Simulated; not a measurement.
PBE against PBE0 for H4O3Si3, multiplicity 1. Each level is taken at its own relaxed geometries (where no basis is named, def2-TZVP; DFT functionals carry a dispersion term only where D3 is named).

The structure compared is the lowest at PBE0 among those that both levels reach and that pass the checks made (modes over 15 cm⁻¹, clear bonding, no singlet with degenerate open orbitals and, where defined, T1 under 0.022 for singlets or 0.03 for open shells and <S²> within 0.1 of the pure value). Its geometry at PBE0:

```xyz
10

O     -1.0829     1.3558    -0.2099
Si    -0.9028    -0.2684    -0.5439
Si     1.3762    -0.2545     0.0538
O      1.4002     1.3658     0.4800
Si     0.0921     2.3866     0.3641
O     -1.9225    -1.2086     0.3298
H     -1.2838    -0.5239    -1.9497
H      2.3603    -0.4992    -1.0325
H      1.7567    -1.0812     1.2313
H     -1.7933    -1.2722     1.2770
```
Charge 0, spin multiplicity 1.

```tsv
quantity	PBE	PBE0	PBE − PBE0
O=[Si]1O[SiH2]O[SiH2]1 (Cs) above O[Si@H]1O[Si]O[SiH2]1 (C1) (kcal/mol)	5.0	6.2	-1.3
O=[Si]1[SiH2][Si]1(O)O (C1) above O[Si@H]1O[Si]O[SiH2]1 (C1) (kcal/mol)	72.7	81.6	-8.9
O=[Si]1O[SiH2][SiH2]O1 (C2v) above O[Si@H]1O[Si]O[SiH2]1 (C1) (kcal/mol)	9.6	10.3	-0.7
the isomer relaxed from O[Si]1=[Si](O[SiH3])O1 with loss of its Si–Si bond (bonds: 1 H–O, 3 H–Si, 5 O–Si) (C1) above O[Si@H]1O[Si]O[SiH2]1 (C1) (kcal/mol)	21.1	23.2	-2.1
O[SiH]1O[Si](=[SiH2])O1 (Cs) above O[Si@H]1O[Si]O[SiH2]1 (C1) (kcal/mol)	22.4	24.8	-2.5
mean O–H bond (Å)	0.970	0.958	+0.012
mean O–Si bond (Å)	1.683	1.662	+0.020
mean Si–H bond (Å)	1.494	1.484	+0.010
mean Si–Si bond (Å)	2.367	2.356	+0.011
highest mode (cm⁻¹)	3761	3925	-163
harmonic zero-point energy (kcal/mol)	30.69	31.94	-1.25
```

Energy differences are electronic, without zero-point terms. The ab initio and DFT runs are restricted. Only some starts were tried; other isomers or loose complexes may lie lower. Modes are matched by rank, not by symmetry. 

PBE0 is itself an approximate functional, so these are differences between two approximations. Differences are taken before rounding.
Bonds are judged by distance (1.2 times the sum of covalent radii, 1.32 for bridging hydrogen, 1.5 where pieces are held stiffly; atoms across a flat four-ring of two O, N, S or halogen bridges, and doubly bridged s-block atoms, are not joined).
